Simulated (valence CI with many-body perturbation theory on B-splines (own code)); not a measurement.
Which ion has this spectrum?

A relativistic CI+MBPT calculation for an atom or ion with 34 electrons gives these levels (cm⁻¹):

| J | Parity | E | g |
| --- | --- | --- | --- |
| 2 | even | 0 | 1.34 |
| 0 | even | 83200 |  |
| 1 | even | 1302215 | 1.50 |
| 2 | even | 1343493 | 1.15 |
| 2 | odd | 1470326 | 1.05 |
| 0 | odd | 1498186 |  |
| 1 | odd | 1502183 | 1.12 |
| 3 | odd | 1507670 | 1.10 |
| 4 | odd | 1764212 | 1.26 |
| 2 | odd | 1790969 | 1.25 |
| 3 | odd | 1894450 | 1.20 |
| 1 | odd | 1929774 | 1.05 |
| 2 | odd | 2310306 | 1.48 |
| 1 | odd | 2423960 | 1.17 |

The energies are calculated, and their last digits are not significant.

(1) Which is it?
A. Pb48+
B. Po50+
C. At51+
D. Au45+

## Answers

(1) A. Pb48+, ground level (4s^2 4p1/2^2 4p3/2^2) J=2.

Run time: the run behind this needed 13 min of wall time on one thread of Intel Xeon at 2.3 GHz. The host was shared with other jobs.
